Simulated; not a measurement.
C4H12GeN2, SMILES `C[N](C)[Ge][N](C)C`. Charge 0, multiplicity 1. The structure was optimised at the PBE0-D4/def2-TZVP level. It is one conformer, not always the lowest.

```xyz
19

C     1.329    0.817    1.048
N     0.851   -0.540    1.077
C     1.283   -1.265    2.245
Ge   -0.028   -1.497   -0.233
N    -0.865   -0.155   -1.185
C    -1.314   -0.474   -2.516
C    -1.293    1.145   -0.742
H     0.846    1.453    1.805
H     2.409    0.843    1.251
H     1.166    1.267    0.070
H     2.375   -1.223    2.365
H     0.836   -0.863    3.165
H     0.990   -2.317    2.171
H    -0.847    0.173   -3.273
H    -1.060   -1.508   -2.768
H    -2.403   -0.358   -2.614
H    -1.121    1.268    0.327
H    -0.782    1.964   -1.270
H    -2.370    1.271   -0.922
```

(1) What is the dipole moment at r2SCAN/def2-TZVPP? (Best estimate.)

(2) And with PBE, B3LYP, ωB97M-V? (Best estimate.)

(3) Give the Mulliken charges with r2SCAN, ωB97M-V, B3LYP in def2-TZVPP. (Estimate.)

Results:

(1) The calculation gave: 1.34 D, with components (0.03, 1.33, 0.21) D in this frame, pointing from negative to positive charge.

(2) Computed: PBE 1.27 D, B3LYP 1.10 D, ωB97M-V 1.03 D.

(3) Computed: 
| atom | r2SCAN | ωB97M-V | B3LYP |
| --- | --- | --- | --- |
| C1 | -0.05 | -0.26 | -0.18 |
| N2 | -0.28 | -0.30 | -0.27 |
| C3 | -0.03 | -0.22 | -0.16 |
| Ge4 | 0.17 | 0.24 | 0.20 |
| N5 | -0.28 | -0.30 | -0.27 |
| C6 | -0.03 | -0.22 | -0.16 |
| C7 | -0.05 | -0.26 | -0.18 |
| H8 | 0.05 | 0.12 | 0.08 |
| H9 | 0.04 | 0.11 | 0.08 |
| H10 | 0.06 | 0.12 | 0.10 |
| H11 | 0.04 | 0.10 | 0.07 |
| H12 | 0.05 | 0.11 | 0.08 |
| H13 | 0.05 | 0.10 | 0.08 |
| H14 | 0.05 | 0.11 | 0.08 |
| H15 | 0.05 | 0.10 | 0.08 |
| H16 | 0.04 | 0.10 | 0.07 |
| H17 | 0.06 | 0.12 | 0.10 |
| H18 | 0.05 | 0.12 | 0.08 |
| H19 | 0.04 | 0.11 | 0.08 |

B3LYP here is the variant with VWN-RPA as its local correlation; programs differ in this.

Wall times of runs on this molecule (19 atoms): wB97M-V/def2-TZVPP single point, 7 s; PBE0-D4/def2-TZVPP single point, 8 s; B97M-V/def2-TZVPP single point, 9.5 s; PBE0-D4/def2-TZVP relaxation, 18 s. They ran on one NVIDIA H100 GPU, with 2 threads of AMD EPYC 7R13. The hosts and some GPUs were shared, so the times are rough. The program was a development build.
